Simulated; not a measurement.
Species: the bohrium ion Bh9+. Configuration: [Rn] 5f12 (the NIST ground configuration). All-electron calculation, Dirac Kohn-Sham, PBEsol, spin-unpolarised, spherical densities, finite nucleus; open shells fill j = l - 1/2 first; Fermi nuclear charge, rms radius 5.97 fm (estimated from 0.836 A^(1/3) + 0.57 fm). Program: a radial shooting solver on a logarithmic mesh with Libxc functionals. Some entries of the table are withheld. Estimate them.

| orbital | occ. | eigenvalue (Ry) | <r> (bohr) | r(max) (bohr) |
|---|---|---|---|---|
| 1s1/2 | 2 | -12445.86 | 0.01070 | 0.005948 |
| 2s1/2 | 2 | -2481.569 | (1) | 0.03780 |
| 2p1/2 | 2 | -2412.669 | 0.03455 | (2) |
| 2p3/2 | 4 | -1796.325 | 0.04706 | (3) |
| 3s1/2 | 2 | -663.2960 | 0.1157 | 0.1081 |
| 3p1/2 | 2 | -630.1337 | 0.1074 | 0.09877 |
| 3p3/2 | 4 | -482.6933 | 0.1297 | 0.1205 |
| 3d3/2 | 4 | -430.6117 | 0.1108 | 0.09142 |
| 3d5/2 | 6 | -403.9883 | 0.1171 | 0.09685 |
| 4s1/2 | 2 | -191.3497 | 0.2487 | 0.2393 |
| 4p1/2 | 2 | (4) | 0.2446 | 0.2338 |
| 4p3/2 | 4 | (5) | 0.2860 | 0.2740 |
| 4d3/2 | 4 | (6) | 0.2780 | 0.2601 |
| 4d5/2 | 6 | (7) | 0.2893 | 0.2707 |
| 4f5/2 | 6 | -69.40065 | 0.2694 | 0.2229 |
| 4f7/2 | 8 | -67.38833 | 0.2748 | 0.2274 |
| 5s1/2 | 2 | -54.51799 | 0.4965 | (8) |
| 5p1/2 | 2 | -47.59315 | 0.5068 | 0.4862 |
| 5p3/2 | 4 | -36.16708 | 0.5896 | 0.5632 |
| 5d3/2 | 4 | -26.02471 | 0.6297 | 0.5866 |
| 5d5/2 | 6 | -24.35098 | 0.6554 | 0.6092 |
| 6s1/2 | 2 | -16.54777 | 1.017 | 0.9624 |
| 6p1/2 | 2 | -14.11390 | 1.083 | 1.014 |
| 5f5/2 | 6 | -12.58628 | 0.7812 | 0.6716 |
| 5f7/2 | 6 | -12.25732 | 0.7977 | 0.6845 |
| 6p3/2 | 4 | -11.64175 | 1.263 | 1.186 |
| 6d3/2 | 0 | -8.52168 | (9) | 1.367 |
| 6d5/2 | 0 | -8.22613 | (10) | 1.419 |
| 7s1/2 | 0 | -7.40817 | 1.960 | 1.914 |

Answer. 
(1) 2s1/2 <r> (bohr): 0.04395
(2) 2p1/2 r(max) (bohr): 0.02539
(3) 2p3/2 r(max) (bohr): 0.03652
(4) 4p1/2 eigenvalue (Ry): -175.4134
(5) 4p3/2 eigenvalue (Ry): -134.1745
(6) 4d3/2 eigenvalue (Ry): -109.2195
(7) 4d5/2 eigenvalue (Ry): -102.2436
(8) 5s1/2 r(max) (bohr): 0.4800
(9) 6d3/2 <r> (bohr): 1.480
(10) 6d5/2 <r> (bohr): 1.532

Cost: the run behind this needed 0.19 s on one thread (processor not recorded).
